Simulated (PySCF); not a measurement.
Isomers of C6H14Ge, one conformer each; single-point electronic energies without zero-point terms and without any empirical dispersion term.

All values: PBE0/pcSseg-1 (PySCF, non-relativistic), each on one gas-phase PBE0-D3(BJ)/def2-SVP geometry that isn't relaxed in the solvent. The solvent is an IEF-PCM continuum (van der Waals radii × 1.2). Specific hydrogen bonds and non-electrostatic terms are outside this model. Spin–orbit coupling is left out although an atom past zinc is present.

| isomer | relative energy, gas (kcal/mol) | dipole (D) |
| --- | --- | --- |
| `C[C@H]1CC[CH2][GeH2][CH2]1` | 0.0 | 0.70 |
| `C1C(C)C[CH2][GeH2][CH2]1` | 0.4 | 0.71 |
| `C[C@H]1CCC[CH2][GeH2]1` | 1.5 | 0.76 |
| `CC[C@@H]1C[CH2][Ge@H]1[CH3]` | 15.3 | 0.62 |
| `CC[C@@H]1C[CH2][Ge@@H]1[CH3]` | 16.0 | 0.53 |
| `CC(C)C1[CH2][GeH2][CH2]1` | 19.5 | 0.36 |
| `C=[C](C)[GeH2][CH](C)C` | 22.5 | 0.84 |
| `C=C(C)[C@@H](C)[CH2][GeH3]` | 24.2 | 1.04 |

How do the relative energies look in chloroform (ε = 4.711)?

| isomer | relative energy, solvent (kcal/mol) | E(solvent) − E(gas) (kcal/mol) | dipole in solvent (D) |
| --- | --- | --- | --- |
| `C[C@H]1CC[CH2][GeH2][CH2]1` | 0.0 | -0.6 | 0.87 |
| `C1C(C)C[CH2][GeH2][CH2]1` | 0.4 | -0.6 | 0.89 |
| `C[C@H]1CCC[CH2][GeH2]1` | 1.5 | -0.6 | 0.96 |
| `CC[C@@H]1C[CH2][Ge@H]1[CH3]` | 15.2 | -0.7 | 0.77 |
| `CC[C@@H]1C[CH2][Ge@@H]1[CH3]` | 15.9 | -0.8 | 0.69 |
| `CC(C)C1[CH2][GeH2][CH2]1` | 19.6 | -0.5 | 0.47 |
| `C=[C](C)[GeH2][CH](C)C` | 22.0 | -1.1 | 1.07 |
| `C=C(C)[C@@H](C)[CH2][GeH3]` | 23.5 | -1.3 | 1.32 |

The order is unchanged. Conformers: `[CH3:1][C@H:2]1[CH2:3][CH2:4][CH2:5][GeH2:6][CH2:7]1` with C1–C2–C3–C4 -169°, C2–C3–C4–C5 -68°, C3–C4–C5–Ge6 55°, C4–C5–Ge6–C7 -43°; `[CH3:1][CH:2]1[CH2:3][CH2:4][GeH2:5][CH2:6][CH2:7]1` with C1–C2–C3–C4 170°, C2–C3–C4–Ge5 56°, C3–C4–Ge5–C6 -43°, C4–Ge5–C6–C7 42°; `[CH3:1][C@H:2]1[CH2:3][CH2:4][CH2:5][CH2:6][GeH2:7]1` with C1–C2–C3–C4 -179°, C2–C3–C4–C5 -68°, C3–C4–C5–C6 67°, C4–C5–C6–Ge7 -55°; `[CH3:1][CH2:2][C@@H:3]1[CH2:4][CH2:5][Ge@H:6]1[CH3:7]` with C1–C2–C3–C4 -64°, C2–C3–C4–C5 -149°, C3–C4–C5–Ge6 22°, C4–C5–Ge6–C7 -135°, C2–C3–Ge6–C5 139°; `[CH3:1][CH2:2][C@@H:3]1[CH2:4][CH2:5][Ge@@H:6]1[CH3:7]` with C1–C2–C3–C4 177°, C2–C3–C4–C5 -95°, C3–C4–C5–Ge6 -21°, C4–C5–Ge6–C7 133°, C2–C3–Ge6–C5 99°; `[CH3:1][CH:2]([CH3:3])[CH:4]1[CH2:5][GeH2:6][CH2:7]1` with C1–C2–C4–C5 -177°, C2–C4–C5–Ge6 148°, C4–C5–Ge6–C7 -17°, C5–Ge6–C7–C4 17°, C2–C4–C7–Ge6 -148°; `[CH2:1]=[C:2]([CH3:3])[GeH2:4][CH:5]([CH3:6])[CH3:7]` with C1–C2–Ge4–C5 -113°, C2–Ge4–C5–C6 57°; `[CH2:1]=[C:2]([CH3:3])[C@@H:4]([CH3:5])[CH2:6][GeH3:7]` with C1–C2–C4–C5 120°, C2–C4–C6–Ge7 52°. The gains span 0.8 kcal/mol, the gas-phase energies 24.2 kcal/mol.

Cost: 16 timed runs behind this (PBE0/pcSseg-1 NMR shielding; inputs of 21 atoms) took 29 to 90 s of wall time each (median 46 s), on one thread of various AMD EPYC, Arm Neoverse and Intel Xeon processors. The hosts were shared with other jobs.
